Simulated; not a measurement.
Relaxation path of TiH2(OH)2 (start shape: square planar, trans H/O, H/O). Calculation: PBE0/def2-TZVP, restricted.

```xyz
7

Ti     0.4507     0.4507     0.0000
H      2.4594     0.4507     0.0000
H      0.4507     2.4594     0.0000
O     -1.9261     0.4507     0.0000
H     -2.3361     0.4507    -0.8791
O      0.4507    -1.9261     0.0000
H      0.4507    -2.3361     0.8791
```
Charge 0, spin multiplicity 1.

Energy above the end point at the optimiser's evaluations (trial steps that it rejected included):

(evaluation, kcal/mol): (1, 165.52); (2, 107.67); (3, 69.01); (4, 49.44); (5, 35.79); (6, 24.73); (7, 15.32); (8, 8.45); (9, 3.40); (10, 2.15); (11, 1.02); (12, 0.37); (13, 0.05); (14, 0.05); (15, 0.00); (16, 0.00); (17, 0.00)

Distances along the way (Å):

```tsv
evaluation	Ti1–O4	Ti1–O6	Ti1–H3
1	2.38	2.38	2.01
4	1.81	1.81	1.76
7	1.78	1.78	1.71
10	1.76	1.76	1.62
13	1.76	1.76	1.70
17	1.76	1.76	1.70
```

Outcome: the intended bonds are there, in a shape that is tetrahedral; minimum (C2v).
